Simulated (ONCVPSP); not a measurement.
**Scattering properties, ONCV potential for Ge**

ONCVPSP 4.0.1 input, shortened (lines: element, Z, core and valence counts, functional; n l f; lmax; l rc ep ncon nbas qcut; lloc lpopt rc5 dvloc0; l nproj debl; icmod fcfact rcfact), LDA (Perdew-Wang 92), scalar-relativistic:

```
  Ge 32.00    6    2  -001012      upf
    1    0    2.00
    2    0    2.00
    2    1    6.00
    3    0    2.00
    3    1    6.00
    3    2   10.00
    4    0    1.50
    4    1    2.50
    1
    0    1.70    0.00    5    8    4.80
    1    2.35    0.00    5   10    3.70
    4    5    1.70    1.00
    0    1    3.30
    1    2    3.70
    3    3.00    1.45
```

The phase is arctan(r·R′/R) of the radial function R(r), unwrapped; energies in Ha, scanned from -2 to 5 Ha. A pole is an energy at which the radial function vanishes at the test radius. The pseudo phase is shifted by a multiple of π to meet the all-electron one at the reference energy, and phase errors are pseudo minus all-electron; the curves can meet again beyond the range given. Levels narrower than the energy grid can be missing from the lists of poles.

Problem. For each channel, where are the poles, and over which energies does the pseudopotential scatter like the atom?

Solution.

```json
{"channel": "s", "radius (bohr)": "1.72", "reference energy (Ha)": "-0.46", "poles, all-electron": "2.17", "poles, pseudo": "1.74, 4.40", "unbroken range about the reference energy with phases within 0.05 rad": "below 1.8", "phase error 1 Ha above the reference energy (rad)": "-0.010"}
{"channel": "p", "radius (bohr)": "2.38", "reference energy (Ha)": "-0.16", "poles, all-electron": "0.82", "poles, pseudo": "0.82", "unbroken range about the reference energy with phases within 0.05 rad": "the whole range", "phase error 1 Ha above the reference energy (rad)": "-0.002"}
```

Phases in the p channel:

```json
{"E (Ha)": "-1.98", "all-electron": "1.262", "pseudo": "1.261"}
{"E (Ha)": "-1.62", "all-electron": "1.204", "pseudo": "1.203"}
{"E (Ha)": "-1.26", "all-electron": "1.103", "pseudo": "1.102"}
{"E (Ha)": "-0.90", "all-electron": "0.887", "pseudo": "0.886"}
{"E (Ha)": "-0.54", "all-electron": "0.249", "pseudo": "0.248"}
{"E (Ha)": "-0.18", "all-electron": "-0.859", "pseudo": "-0.859"}
{"E (Ha)": "0.18", "all-electron": "-1.308", "pseudo": "-1.309"}
{"E (Ha)": "0.54", "all-electron": "-1.486", "pseudo": "-1.487"}
{"E (Ha)": "0.90", "all-electron": "-1.591", "pseudo": "-1.593"}
{"E (Ha)": "1.26", "all-electron": "-1.679", "pseudo": "-1.682"}
{"E (Ha)": "1.62", "all-electron": "-1.782", "pseudo": "-1.786"}
{"E (Ha)": "1.98", "all-electron": "-1.955", "pseudo": "-1.964"}
{"E (Ha)": "2.34", "all-electron": "-2.427", "pseudo": "-2.452"}
{"E (Ha)": "2.70", "all-electron": "-3.679", "pseudo": "-3.698"}
{"E (Ha)": "3.06", "all-electron": "-4.272", "pseudo": "-4.275"}
{"E (Ha)": "3.42", "all-electron": "-4.461", "pseudo": "-4.461"}
{"E (Ha)": "3.78", "all-electron": "-4.552", "pseudo": "-4.552"}
{"E (Ha)": "4.14", "all-electron": "-4.607", "pseudo": "-4.608"}
{"E (Ha)": "4.50", "all-electron": "-4.646", "pseudo": "-4.649"}
{"E (Ha)": "4.86", "all-electron": "-4.677", "pseudo": "-4.682"}
```

Timing: the ONCVPSP run behind this needed 3 s on one thread (processor not recorded).
